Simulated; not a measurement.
**Molecular dynamics of CH2FOSi**

Input:

```yaml
crystal:
  periodic: [false, false, false]
  atoms:
    - { symbol: C, position_ang: [-0.48213, 0.92258, -0.92401] }
    - { symbol: Si, position_ang: [-0.375146, -0.440827, 0.257958] }
    - { symbol: O, position_ang: [1.182886, -0.629222, 0.859068] }
    - { symbol: F, position_ang: [-0.634751, -1.850783, -0.491375] }
    - { symbol: H, position_ang: [-1.135831, 1.788324, -1.005609] }
    - { symbol: H, position_ang: [1.444972, 0.209928, 1.303958] }
magnetization:
  spin_polarized: true
  initial_magnetization: 1
basis:
  gaussian: { orbitals: STO-3G }
hamiltonian:
  xc: hf
md:
  timestep: 0.25
  n_steps: 166
  ensemble: nvt_langevin
  temperature: 2000.0
  initial_velocities: maxwell_boltzmann
  seed: 982606
  friction: 0.02
  temperature_schedule:
    - { n_steps: 41, end_temperature: 2000.0 }
    - { n_steps: 125, end_temperature: 10.0 }
```

Launched with:

```bash
$ dft run input.yaml --threads 1 --pin off --max-ram 2048MiB --backend cpu --events-out ev --progress --plain --runs-dir out
```

It starts from a relaxed structure.

Output, in part (one step line in 6, the closing report, with atoms numbered from 0):

```
md step     0: t =     0.00 fs  T =  1666.7 K (target 2000.0 K)  F+E_penalty+E_count = -13495.61523149 eV  E_kin = 1.292600 eV  (145 SCF iters)
md step     6: t =     1.50 fs  T =  1297.2 K (target 2000.0 K)  F+E_penalty+E_count = -13495.37655199 eV  E_kin = 1.006078 eV  (65 SCF iters)
md step    12: t =     3.00 fs  T =  1426.7 K (target 2000.0 K)  F+E_penalty+E_count = -13495.39540259 eV  E_kin = 1.106528 eV  (65 SCF iters)
md step    18: t =     4.50 fs  T =  1173.3 K (target 2000.0 K)  F+E_penalty+E_count = -13495.38770310 eV  E_kin = 0.909985 eV  (61 SCF iters)
md step    24: t =     6.00 fs  T =  1141.8 K (target 2000.0 K)  F+E_penalty+E_count = -13495.22872589 eV  E_kin = 0.885560 eV  (65 SCF iters)
md step    30: t =     7.50 fs  T =  1589.4 K (target 2000.0 K)  F+E_penalty+E_count = -13495.24255322 eV  E_kin = 1.232692 eV  (65 SCF iters)
md step    36: t =     9.00 fs  T =  1643.3 K (target 2000.0 K)  F+E_penalty+E_count = -13495.29098991 eV  E_kin = 1.274465 eV  (66 SCF iters)
md step    42: t =    10.50 fs  T =  1653.3 K (target 1992.0 K)  F+E_penalty+E_count = -13495.20063949 eV  E_kin = 1.282221 eV  (66 SCF iters)
md step    48: t =    12.00 fs  T =  1308.2 K (target 1896.5 K)  F+E_penalty+E_count = -13495.16881610 eV  E_kin = 1.014624 eV  (66 SCF iters)
md step    54: t =    13.50 fs  T =  1113.3 K (target 1801.0 K)  F+E_penalty+E_count = -13495.14015753 eV  E_kin = 0.863423 eV  (67 SCF iters)
md step    60: t =    15.00 fs  T =   860.0 K (target 1705.5 K)  F+E_penalty+E_count = -13495.05623070 eV  E_kin = 0.666957 eV  (69 SCF iters)
md step    66: t =    16.50 fs  T =  1010.9 K (target 1610.0 K)  F+E_penalty+E_count = -13495.06979469 eV  E_kin = 0.784024 eV  (68 SCF iters)
md step    72: t =    18.00 fs  T =  1223.3 K (target 1514.4 K)  F+E_penalty+E_count = -13495.13771249 eV  E_kin = 0.948713 eV  (68 SCF iters)
md step    78: t =    19.50 fs  T =  1269.6 K (target 1418.9 K)  F+E_penalty+E_count = -13495.17373359 eV  E_kin = 0.984617 eV  (71 SCF iters)
md step    84: t =    21.00 fs  T =  1219.4 K (target 1323.4 K)  F+E_penalty+E_count = -13495.19326977 eV  E_kin = 0.945701 eV  (71 SCF iters)
md step    90: t =    22.50 fs  T =  1303.2 K (target 1227.9 K)  F+E_penalty+E_count = -13495.19836847 eV  E_kin = 1.010715 eV  (69 SCF iters)
md step    96: t =    24.00 fs  T =  1189.1 K (target 1132.4 K)  F+E_penalty+E_count = -13495.16597400 eV  E_kin = 0.922183 eV  (70 SCF iters)
md step   102: t =    25.50 fs  T =  1190.1 K (target 1036.8 K)  F+E_penalty+E_count = -13495.17384810 eV  E_kin = 0.922976 eV  (68 SCF iters)
md step   108: t =    27.00 fs  T =  1367.0 K (target 941.3 K)  F+E_penalty+E_count = -13495.19628249 eV  E_kin = 1.060204 eV  (67 SCF iters)
md step   114: t =    28.50 fs  T =  1184.1 K (target 845.8 K)  F+E_penalty+E_count = -13495.15684242 eV  E_kin = 0.918373 eV  (65 SCF iters)
md step   120: t =    30.00 fs  T =  1271.0 K (target 750.3 K)  F+E_penalty+E_count = -13495.10006428 eV  E_kin = 0.985716 eV  (64 SCF iters)
md step   126: t =    31.50 fs  T =  1209.2 K (target 654.8 K)  F+E_penalty+E_count = -13495.03716976 eV  E_kin = 0.937816 eV  (63 SCF iters)
md step   132: t =    33.00 fs  T =   997.7 K (target 559.2 K)  F+E_penalty+E_count = -13494.96392959 eV  E_kin = 0.773808 eV  (61 SCF iters)
md step   138: t =    34.50 fs  T =   859.9 K (target 463.7 K)  F+E_penalty+E_count = -13494.92573671 eV  E_kin = 0.666939 eV  (61 SCF iters)
md step   144: t =    36.00 fs  T =   860.9 K (target 368.2 K)  F+E_penalty+E_count = -13494.92415547 eV  E_kin = 0.667643 eV  (62 SCF iters)
md step   150: t =    37.50 fs  T =   825.3 K (target 272.7 K)  F+E_penalty+E_count = -13494.98585584 eV  E_kin = 0.640084 eV  (62 SCF iters)
md step   156: t =    39.00 fs  T =   885.2 K (target 177.2 K)  F+E_penalty+E_count = -13495.09441358 eV  E_kin = 0.686487 eV  (62 SCF iters)
md step   162: t =    40.50 fs  T =   924.6 K (target 81.6 K)  F+E_penalty+E_count = -13495.18657058 eV  E_kin = 0.717078 eV  (63 SCF iters)
md step   166: t =    41.50 fs  T =   999.9 K (target 18.0 K)  F+E_penalty+E_count = -13495.26810113 eV  E_kin = 0.775514 eV  (142 SCF iters)
Total energy: -13495.26810113 eV, -495.9419552951 hartree
Atom 0 at    -0.293434     0.941833    -1.238608 Å, force    -0.496599    -0.798314    -0.184060 eV/Å
Atom 1 at    -0.447489    -0.155519     0.193101 Å, force    -1.531544     1.303937    -0.630573 eV/Å
Atom 2 at     1.032181    -0.044770     0.853143 Å, force     1.805561    -2.197879     1.028401 eV/Å
Atom 3 at    -0.747684    -1.705572    -0.130016 Å, force     0.289240    -0.170350    -0.162082 eV/Å
Atom 4 at     0.114596     1.935957    -1.181583 Å, force     0.046361     0.654703    -0.159148 eV/Å
Atom 5 at     1.330475     0.835591     1.095083 Å, force    -0.113019     1.207904     0.107463 eV/Å
Dipole moment:    -0.193804     0.430969     0.189429 e Å
```

All steps were run. The schedule's set-point averaged 671 K over the second half and the system 1079 K, so it lags behind the ramp. A run of 0.042 ps of so small a system gives no equilibrium averages. Limits of this set-up: minimal basis.

The same pairs are bonded in the first frame and the last. Pairs count as bonded within 1.25 times the sum of covalent radii (0.12 Å more for H–H).

Last frame:

```xyz
6
Properties=species:S:1:pos:R:3
C -0.293 0.942 -1.239
Si -0.448 -0.155 0.193
O 1.032 -0.045 0.853
F -0.748 -1.706 -0.130
H 0.115 1.936 -1.182
H 1.331 0.836 1.095
```

Time of the run: 64 s on 1 thread of Arm Neoverse V1, with other jobs on the host, peak memory 0.079 GiB.
